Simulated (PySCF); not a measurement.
## Mt⁷³⁺ (meitnerium, charge +73) across methods

[Kr], closed-shell 1S. Calculation: PySCF 2.14, in an even-tempered Gaussian basis (17 s from 14 bohr⁻², ratio 2.5; 14 p from 18 bohr⁻², ratio 2.5; 7 d from 32 bohr⁻², ratio 2.5; 4 f from 87 bohr⁻², ratio 2.7; 4 g from 130 bohr⁻², ratio 2.7); scalar relativity by spin-free X2C-1e.

```tsv
method	E (hartree)	mean ε 3d (eV)	mean ε 4s (eV)	mean ε 4p (eV)	Σ⟨r²⟩ (bohr²)	⟨S²⟩
UHF	-38716.17054	-10628.9	-6878.9	-6058.0	0.7989	0.000
LDA	-38700.23	-10508.6	-6800.6	-6010.7	0.7988	0.000
BLYP	-38729.05	-10509.5	-6803.4	-6011.2	0.7984	0.000
PBE	-38726.73	-10509.4	-6803.2	-6011.1	0.7984	0.000
r2SCAN	-38724.24	-10522.7	-6810.9	-6015.5	0.7989	0.000
r2SCANh	-38723.64	-10533.5	-6817.9	-6019.9	0.7989	0.000
PBE0	-38724.60	-10539.9	-6822.6	-6023.3	0.7985	0.000
```

Spin-orbit coupling, which splits the p, d and f shells strongly at this Z, is absent.
